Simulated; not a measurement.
Program: an electronic-structure code. Geometries: PBE0-D4/def2-TZVP. ΔE: electronic, gas phase. CCSD(T)/CBS is the MP2 limit (def2-TZVPP, def2-QZVPP) plus CCSD(T) − MP2 in def2-TZVPP, frozen cores. This one scheme is used for every species. DFT in def2-TZVPP. For Ge outer-core shells are correlated without core-valence functions, which leaves a few kJ/mol of doubt a bond. Scalar relativity is left out up to krypton. Each species was taken in one conformer, which may not be the lowest.

Reaction (ligand exchange at a Ge–S bond): `[F][Ge]([SH])([Cl])[Cl]` + tert-butylamine → `CC(C)(C)[NH][Ge]([F])([Cl])[Cl]` + H₂S

`[F][Ge]([SH])([Cl])[Cl]`:

Cartesian coordinates in Å:
```
F 0.173 -0.590 1.755
Ge -0.350 -0.176 0.170
S 0.749 1.546 -0.594
Cl -2.402 0.315 0.303
Cl -0.066 -1.940 -0.972
H 1.896 0.846 -0.661
```

`CC(C)(C)N`:

Z-matrix (Å, degrees):
```
C
C 1 1.523
H 1 1.092 2 111.0
H 1 1.092 2 110.3 3 -120.7
H 1 1.094 2 110.8 3 119.7
C 2 1.523 1 110.0 3 61.6
C 2 1.530 1 109.8 3 -59.2
N 2 1.464 1 107.4 3 178.2
H 6 1.092 2 110.3 1 59.1
H 6 1.094 2 110.8 1 178.8
H 6 1.092 2 111.0 1 -61.6
H 7 1.094 2 110.6 1 -179.3
H 7 1.094 2 111.7 1 60.5
H 7 1.094 2 110.6 1 -59.7
H 8 1.014 2 110.0 1 179.4
H 8 1.014 2 110.0 1 62.3
```

`CC(C)(C)[NH][Ge]([F])([Cl])[Cl]`:

Z-matrix (Å, degrees):
```
C
C 1 1.527
H 1 1.092 2 110.7
H 1 1.093 2 110.9 3 -120.3
H 1 1.093 2 110.6 3 120.0
C 2 1.524 1 110.1 3 -179.8
C 2 1.522 1 110.0 3 59.0
N 2 1.471 1 110.9 3 -61.6
H 6 1.092 2 110.6 1 -59.1
H 6 1.091 2 110.5 1 -179.7
H 6 1.094 2 110.8 1 60.3
H 7 1.091 2 111.0 1 -178.9
H 7 1.094 2 111.5 1 -57.5
H 7 1.091 2 109.9 1 61.1
Ge 8 1.791 2 125.2 1 79.3
H 8 1.011 2 113.0 1 -63.3
F 15 1.729 8 113.5 2 -37.0
Cl 15 2.122 8 114.3 2 81.8
Cl 15 2.123 8 108.1 2 -156.0
```

H₂S:

Cartesian coordinates in Å:
```
S -0.536 -0.118 -0.287
H -0.216 0.423 0.898
H 0.752 -0.305 -0.611
```

CCSD(T)/CBS gives +3.4 kcal/mol.

(1) Another level gave +10.1 kcal/mol. Which?
A. r2SCAN0-D4/def2-TZVPP
B. revPBE/def2-TZVPP
C. MP2/def2-TZVPP
D. PBE-D4/def2-TZVPP

Largest T1 diagnostic among the species: 0.011.

Answers

(1) B. revPBE 10.1, MP2/def2-TZVPP 2.8, r2SCAN0-D4 5.1, PBE-D4 6.4 kcal/mol.

From BLYP to BHLYP (50 % exact exchange), in def2-TZVPP and without D4, ΔE moves by −2.4 kcal/mol. At CCSD(T), def2-SVP lies −2.7 kcal/mol from the extrapolated value and def2-TZVPP −0.8 kcal/mol. In def2-TZVPP, CCSD(T) changes the Hartree–Fock value by −3.2 kcal/mol (the triples alone add −0.3 kcal/mol) and MP2 changes it by −3.1 kcal/mol.

CCSD(T)/CBS has its own doubt, a few kJ/mol and more with outer-core shells, so smaller differences from it don't rank the levels.

Wall times of runs on species here (3 to 19 atoms): PBE-D4/def2-TZVPP single point (4 runs), 0.2 to 4.4 s each on 2 to 6 threads, plus one NVIDIA H100 GPU for one of the runs; r2SCAN0-D4/def2-TZVPP single point (4 runs), 0.55 to 7.5 s each on 2 to 6 threads, plus one NVIDIA H100 GPU for one of the runs; MP2/def2-QZVPP single point (3 runs), 17 to 42 s each on 4 to 6 threads, plus one NVIDIA H100 GPU for one of the runs; PBE0-D4/def2-TZVP vibrational analysis (3 runs), 2.9 s to 5.1 min each on 2 to 4 threads. The processor was Arm Neoverse V1 (where recorded). Some hosts and some GPUs were shared, and the program was a development build.
